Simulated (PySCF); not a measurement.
A side-by-side comparison of computed properties.

First species: Phosphabenzene, C5H5P.
InChI=1S/C5H5P/c1-2-4-6-5-3-1/h1-5H

Second species: C2H8O5SSi.
Cartesian coordinates in Å at the PBE0-D3(BJ)/def2-SVP level; atoms count from 1:
```xyz
17
C2H8O5SSi angstrom
C      3.2584   -0.2942   -0.1538
O      2.1011   -0.2963   -0.9478
Si     0.5795   -0.6441   -0.4255
O      0.1018    0.5876    0.6220
C     -1.0828    1.2609    0.6066
S     -2.4204    0.2928    1.3582
O     -3.6782    0.9622    1.0760
O     -2.0317   -0.1293    2.6802
O     -2.3485   -1.0456    0.4151
H      3.3903   -1.2495    0.3862
H      3.2393    0.5223    0.5886
H      4.1321   -0.1460   -0.8052
H     -0.2934   -0.6130   -1.6267
H      0.5696   -1.9271    0.3212
H     -1.0313    2.1743    1.2219
H     -1.4595    1.5254   -0.3996
H     -3.0425   -0.9688   -0.2580
```

Levels: wB97X-D/def2-SVPD for HOMO energy, LUMO energy, HOMO–LUMO gap and static isotropic polarisability; TDDFT wB97X-D/def2-SVPD for lowest singlet excitation; TDA wB97X-D/def2-SVPD for lowest triplet excitation (Tamm–Dancoff); ΔSCF wB97X-D/def2-SVPD for vertical ionisation energy. Geometries: PBE0-D3(BJ)/def2-SVP. Each species is one conformer at its optimised geometry, gas phase, non-relativistic unless stated. Electronic properties by PySCF.

Values for the first species:

```
HOMO energy                              : -8.87 eV
LUMO energy                              : 0.18 eV
HOMO–LUMO gap                            : 9.05 eV
Lowest singlet excitation                : 4.87 eV
Lowest triplet excitation (Tamm–Dancoff) : 3.32 eV
Static isotropic polarisability          : 80.7 au
Vertical ionisation energy               : 9.07 eV
```

Task: Estimate the same properties for the second species, and the change in each.

Result: 
```json
{"property": "HOMO energy", "first": "-8.87 eV", "second": "-10.53 eV", "second less first": "-1.66 eV"}
{"property": "LUMO energy", "first": "0.18 eV", "second": "1.34 eV", "second less first": "+1.16 eV"}
{"property": "HOMO–LUMO gap", "first": "9.05 eV", "second": "11.87 eV", "second less first": "+2.82 eV"}
{"property": "lowest singlet excitation", "first": "4.87 eV", "second": "7.84 eV", "second less first": "+2.97 eV"}
{"property": "lowest triplet excitation (Tamm–Dancoff)", "first": "3.32 eV", "second": "7.51 eV", "second less first": "+4.19 eV"}
{"property": "static isotropic polarisability", "first": "80.7 au", "second": "87.5 au", "second less first": "+6.8 au"}
{"property": "vertical ionisation energy", "first": "9.07 eV", "second": "10.70 eV", "second less first": "+1.63 eV"}
```

On the first: S1 lies 4.18 eV below the HOMO–LUMO gap; its leading configuration is HOMO→LUMO+1, weight 0.53, beside HOMO−1→LUMO, weight 0.46. No computed singlet falls in the visible range (750 to 380 nm, 1.65 to 3.26 eV); S1 lies 1.61 eV above its blue end.

On the second: The polarisability is 12.96 Å³ as a volume (1 au = 0.148185 Å³), or 0.97 au for each of the 90 electrons. S1 lies 4.03 eV below the HOMO–LUMO gap; its leading configuration is HOMO→LUMO, weight 0.55.

Cost: of two timed runs behind this (TDDFT wB97X-D/def2-SVPD; inputs of 11 to 17 atoms), the shorter took 57 s of wall time and the longer 4.6 min, on one thread of AMD EPYC 9B45 or Arm Neoverse V2. The hosts were shared with other jobs.
